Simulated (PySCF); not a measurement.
## Bonding in `c1cnn(C2CCCC2)n1`

C7H11N3.
Numbering: `[cH:1]1[cH:2][n:3][n:4]([CH:5]2[CH2:6][CH2:7][CH2:8][CH2:9]2)[n:10]1` (hydrogens: H11 on C1; H12 on C2; H13 on C5; H14, H15 on C6; H16, H17 on C7; H18, H19 on C8; H20, H21 on C9)

Cartesian coordinates in Å at the GFN2-xTB level; atoms count from 1:
```
atom  x, y, z in Å
C1     2.840   -0.824   -0.364
C2     3.278    0.415    0.104
N3     2.207    1.162    0.336
N4     1.194    0.398    0.017
C5    -0.165    0.840    0.164
C6    -0.978    0.560   -1.116
C7    -2.236   -0.175   -0.651
C8    -1.747   -0.957    0.563
C9    -0.878    0.065    1.290
N10    1.516   -0.799   -0.405
H11    3.397   -1.689   -0.659
H12    4.269    0.781    0.274
H13   -0.094    1.906    0.393
H14   -1.206    1.474   -1.662
H15   -0.392   -0.094   -1.761
H16   -2.646   -0.816   -1.429
H17   -3.004    0.539   -0.350
H18   -1.133   -1.797    0.238
H19   -2.560   -1.329    1.185
H20   -0.164   -0.396    1.970
H21   -1.505    0.751    1.862
```

Bond orders from the PBE0/pcSseg-1 density (PySCF). The structure is a single GFN2-xTB conformer in the gas phase; no vibrational or solvent corrections.

Question: How far do the computed orders between heavy atoms stray from the drawn ones?

Answer: The largest departure is 0.251, at N3–N4 (drawn aromatic, 1.249) and N4–N10 (drawn aromatic, 1.249), counting aromatic bonds as 1.5. Drawn single, order below 0.88: N4–C5 (0.817). The bonds drawn aromatic range from 1.25 to 1.48.

Question: Give the Mayer order of every bond, beside its length.

Answer: 
```csv
bond,drawn as,length (Å),Mayer order
C1–C2,aromatic,1.395,1.341
C2–N3,aromatic,1.326,1.482
N3–N4,aromatic,1.309,1.249
N4–C5,single,1.437,0.817
C5–C6,single,1.542,0.991
C6–C7,single,1.529,1.034
C7–C8,single,1.525,1.029
C8–C9,single,1.526,1.017
N4–N10,aromatic,1.309,1.249
N10–C1,aromatic,1.325,1.473
C9–C5,single,1.542,1.015
C1–H11,single,1.070,0.980
C2–H12,single,1.070,0.980
C5–H13,single,1.092,0.939
C6–H14,single,1.088,0.953
C6–H15,single,1.090,0.942
C7–H16,single,1.088,0.957
C7–H17,single,1.091,0.949
C8–H18,single,1.090,0.942
C8–H19,single,1.089,0.957
C9–H20,single,1.089,0.954
C9–H21,single,1.090,0.948
```

By pair of heavy elements: C–C: lowest C5–C6 (0.991, 1.542 Å), highest C1–C2 (1.341, 1.395 Å). C–N: lowest N4–C5 (0.817, 1.437 Å), highest C2–N3 (1.482, 1.326 Å). N–N: all 2 within 0.02 of one another (1.249 to 1.249).

Question: Sum the orders of all bonds at each heavy atom with more than one neighbour and set the sums beside the valence in the SMILES.

Answer: C1 3.794 (drawn 4), C2 3.803 (drawn 4), N3 2.731 (drawn 3), N4 3.315 (drawn 3), C5 3.762 (drawn 4), C6 3.920 (drawn 4), C7 3.969 (drawn 4), C8 3.945 (drawn 4), C9 3.934 (drawn 4), N10 2.722 (drawn 3). Orders between atoms that aren't bonded are not in these sums.

The Mayer order sums products of elements of PS (density times overlap matrix) between the two atoms' basis functions, so it depends on the basis set.

These values come from a run that also computed NMR shieldings. Cost: about 2.2 min of CPU time on one thread; the machine was shared, so the figure is rough.
